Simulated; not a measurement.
Species: Sm II. Configuration: [Xe] 4f6 6s1. Method: Dirac Kohn-Sham, PBE, spin-unpolarised, spherical densities, finite nucleus; open shells are shared between the two j in proportion to 2j + 1; Fermi nuclear charge, rms radius 5.0819 fm; computed with a radial shooting solver on a logarithmic mesh with Libxc functionals.

Radial electron density D(r) = 4 pi r^2 rho(r):

r (bohr)  D(r) (e/bohr)
0.002371          14.43
0.003213          22.35
0.004389          33.70
0.005949          47.79
0.008062          63.38
0.01093           77.02
0.01493           84.01
0.02023           81.45
0.02742           74.91
0.03746           77.53
0.05076           94.99
0.0688            108.6
0.09324           96.68
0.1274            81.07
0.1726            92.02
0.234             86.86
0.3196            47.99
0.4332            39.78
0.5871            44.18
0.7957            26.50
1.087             13.20
1.473             8.839
1.997             4.215
2.728             1.247
3.697            0.4592
5.01             0.1815
6.79            0.03499
9.276          0.001968

D(r) has 4 maxima, at r = 0.0159, 0.0699, 0.196, 0.542 bohr, and minima at 0.0307, 0.129, 0.390 bohr, inside which lie 2.02, 11.22, 29.23 electrons.

The calculation behind this needed 0.18 s of wall time on one thread (processor not recorded).
